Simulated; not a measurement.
Results of a calculation; reference values are marked as such.
The nitrogen ion N+, 6 electrons, occupied as [He] 2s1.5 2p2 3s0.5 (fractional occupations, a model configuration). Level of theory: scalar-relativistic Kohn-Sham, r2SCAN, spin-polarised, spherical densities, finite nucleus; open shells are filled with parallel spins first; meta-GGA in the generalised Kohn-Sham scheme; Fermi nuclear charge, rms radius 2.5582 fm (a radial shooting solver on a logarithmic mesh with Libxc functionals).

Local quantities along the radius. ELF = 1/(1 + alpha^2) is the electron localisation function; alpha = (tau - tau_W)/tau_unif compares the Pauli kinetic energy density with that of the uniform gas (summed over spins). tau is taken from the large components.

r (bohr),ELF,alpha
0.01162,1.000,0.002136
0.01465,1.000,0.002260
0.01863,1.000,0.002435
0.02368,1.000,0.002681
0.0301,1.000,0.003035
0.03827,1.000,0.003558
0.04826,1.000,0.004330
0.06135,1.000,0.005616
0.07799,1.000,0.007843
0.09915,1.000,0.01204
0.126,1.000,0.02082
0.1602,0.998,0.04178
0.2021,0.991,0.09680
0.2569,0.929,0.2767
0.3266,0.552,0.9016
0.4151,0.157,2.316
0.5278,0.143,2.444
0.6656,0.433,1.143
0.8461,0.784,0.5243
1.076,0.868,0.3903
1.367,0.843,0.4314
1.738,0.648,0.7367
2.192,0.169,2.214
2.787,0.045,4.614
3.543,0.394,1.239
4.504,0.934,0.2659
5.725,0.998,0.04912
7.22,1.000,0.01170
9.179,1.000,0.003241

On this mesh the ELF has minima near r = 0.47, 2.8 bohr, which separate the shells, and maxima near 1.1 (0.87).

The calculation behind this needed 0.15 s of wall time on one thread (processor not recorded).
